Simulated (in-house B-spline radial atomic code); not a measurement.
Orbital energies and mean radii along the 75-electron series, configuration [Xe] 4f14 5d7. The effective charge is n√(-2ε), a non-relativistic measure. Computed with a B-spline radial code for spherical atoms: Dirac-Hartree-Fock, average of the configuration, finite nuclei.

```tsv
ion	Z	energy of 5d5/2 (Eh)	mean radius of 5d5/2 (bohr)	energy of 4f5/2 (Eh)	mean radius of 4f5/2 (bohr)	effective charge of 5d5/2
Ir2+	77	-1.0835	1.6299	-3.7437	0.52679	7.3604
Pt3+	78	-1.636	1.4954	-4.7421	0.50821	9.0443
Au4+	79	-2.2526	1.3919	-5.8357	0.49115	10.613
Hg5+	80	-2.9275	1.308	-7.0165	0.4754	12.099
Tl6+	81	-3.657	1.2375	-8.2793	0.46081	13.522
Pb7+	82	-4.4384	1.1769	-9.6207	0.44724	14.897
Bi8+	83	-5.2699	1.1239	-11.038	0.43456	16.233
Po9+	84	-6.1501	1.0767	-12.529	0.42268	17.536
At10+	85	-7.0778	1.0345	-14.093	0.41152	18.812
Rn11+	86	-8.0522	0.99616	-15.728	0.40101	20.065
Fr12+	87	-9.0725	0.96122	-17.433	0.39109	21.298
Ra13+	88	-10.138	0.92915	-19.207	0.3817	22.515
Ac14+	89	-11.249	0.89955	-21.05	0.37279	23.716
Th15+	90	-12.403	0.87211	-22.961	0.36434	24.903
Pa16+	91	-13.602	0.84657	-24.939	0.35629	26.079
U17+	92	-14.845	0.8227	-26.985	0.34862	27.244
Np18+	93	-16.13	0.80034	-29.096	0.3413	28.399
Pu19+	94	-17.459	0.77932	-31.274	0.3343	29.546
Am20+	95	-18.831	0.75952	-33.518	0.3276	30.685
```

How does the screening of 5d5/2 change?

Z less the effective charge goes from 69.64 at Z = 77 to 64.32 at Z = 95; as the effective charge is taken from the energy by the non-relativistic formula, relativistic binding enters this too.

Run times: 19 timed runs behind this needed 0.88 to 4 s of wall time each (median 1.4 s), on one thread (processor not recorded).
